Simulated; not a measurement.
Reactions of `C[B-]1(F)OC(C(F)(F)F)=CC(C(F)(F)F)=[O+]1`.

Program: an electronic-structure code. Geometries: PBE0-D4/def2-TZVP. ΔE: electronic, gas phase. CCSD(T)/CBS is the MP2 limit (def2-TZVPP, def2-QZVPP) plus CCSD(T) − MP2 in def2-TZVPP, frozen cores. This one scheme is used for every species, atoms too. Functionals use def2-TZVPP. No spin–orbit coupling; open shells (•) take unrestricted orbitals. Spin–orbit coupling would lower the free atoms: a little for B, C, F, O. Each species was taken in one conformer, which may not be the lowest.

```
                                                                                                                          reaction  ωB97X-V (kJ/mol)  CCSD(T)/CBS(def2) (kJ/mol)
                              `C[B-]1(F)OC(C(F)(F)F)=CC(C(F)(F)F)=[O+]1` + HCl → `F[B-]1(Cl)OC(C(F)(F)F)=CC(C(F)(F)F)=[O+]1` + CH₄               -78                         -77
                     `C[B-]1(F)OC(C(F)(F)F)=CC(C(F)(F)F)=[O+]1` + `OB(O)F` → `O[B-]1(F)OC(C(F)(F)F)=CC(C(F)(F)F)=[O+]1` + `CB(O)F`                12                          14
`C[B-]1(F)OC(C(F)(F)F)=CC(C(F)(F)F)=[O+]1` + `[OH][Al]([Cl])[Cl]` → `FC(F)(F)C1=CC(C(F)(F)F)=[O+][Al-]([Cl])([Cl])[O]1` + `CB(O)F`              -128                        -127
                                                       `C[B-]1(F)OC(C(F)(F)F)=CC(C(F)(F)F)=[O+]1` → B• + 6 C• + 7 F• + 4 H• + 2 O•              9172                        9109
                               `C[B-]1(F)OC(C(F)(F)F)=CC(C(F)(F)F)=[O+]1` + H₂O → `O[B-]1(F)OC(C(F)(F)F)=CC(C(F)(F)F)=[O+]1` + CH₄              -107                        -102
```

Largest T1 diagnostic: 0.015, for `O[B-]1(F)OC(C(F)(F)F)=CC(C(F)(F)F)=[O+]1`.

Wall times of runs on species here (2 to 20 atoms): CCSD(T)/def2-QZVPP single point (3 runs), 0.95 to 4.8 s each on 2 threads; CCSD(T)/def2-TZVPP single point (10 runs), 0.25 s to 1.9 min each on 2 to 11 threads, plus one NVIDIA H100 GPU for 4 of the runs. They ran on AMD EPYC 7R13 or Arm Neoverse V1 (where recorded). Some hosts were shared with other jobs. The program was a development build.
